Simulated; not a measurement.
Values are calculated unless marked as measured or tabulated.
Md53+, 48 electrons, occupied as [Kr] 4d10 4f2 (the NIST ground configuration).

Level of theory: non-relativistic Kohn-Sham, LB94 model potential, spin-polarised, spherical densities, point nucleus; open shells are filled with parallel spins first (spin-orbit coupling, left out, can overturn this in heavy ions); relativity is left out, which matters for an element this heavy (a radial shooting solver on a logarithmic mesh with Libxc functionals).

Energy parts (eV):
| part | energy |
|---|---|
| kinetic | 819079.47 |
| electron-nucleus | -1806076.55 |
| Hartree | 179290.23 |
(The LB94 potential has no energy functional, so no total or exchange-correlation energy is given.)

Orbitals (lengths in bohr, moments of r in powers of bohr; r(max) is where P^2 peaks; r(90%) holds 90 % of the orbital's charge):
orbital	occ.	eigenvalue (eV)	r(max)	r(90%)
1s down	1	-124826.7	0.009937	0.0266
1s up	1	-124826.7	0.009937	0.0266
2s down	1	-24240.76	0.05360	0.0953
2s up	1	-24240.53	0.05360	0.0953
2p down	3	-23614.19	0.04142	0.0845
2p up	3	-23614.02	0.04142	0.0845
3s up	1	-8187.432	0.1434	0.221
3s down	1	-8185.894	0.1434	0.221
3p up	3	-7881.182	0.1341	0.213
3p down	3	-7879.995	0.1340	0.213
3d up	5	-7310.232	0.1040	0.191
3d down	5	-7309.768	0.1040	0.191
4s up	1	-3763.042	0.2981	0.427
4s down	1	-3758.153	0.2982	0.427
4p up	3	-3617.784	0.2927	0.425
4p down	3	-3612.764	0.2928	0.425
4d up	5	-3353.533	0.2761	0.416
4d down	5	-3348.256	0.2762	0.416
4f up	2	-3015.974	0.2214	0.383
4f down	0	-3010.944	0.2211	0.383

The highest occupied level is 4f up at -3016.0 eV. The electron density at the nucleus is 7.459e+05 e/bohr^3. For comparison, the ionisation energy in NIST's Atomic Spectra Database is 2950 eV (theoretical). In exact Kohn-Sham theory the highest level is minus the ionisation energy, but local and semilocal functionals leave it too shallow, through self-interaction and a potential that decays too fast; potentials with the right tail come closer. Summed over all electrons, <r^2> = 2.302 bohr^2, which gives a Langevin (diamagnetic) susceptibility term of -1.82 x 10^-6 cm^3/mol. The density falls to 0.001 e/bohr^3 at r = 0.84 bohr. The spin density at the nucleus is -0.468 e/bohr^3 (1s 0.025, 2s 0.442, 3s -8.083, 4s 7.147). Spin moment in Bohr magnetons: 2.

Time and hardware: the calculation behind this took 0.17 s on one thread (processor not recorded).
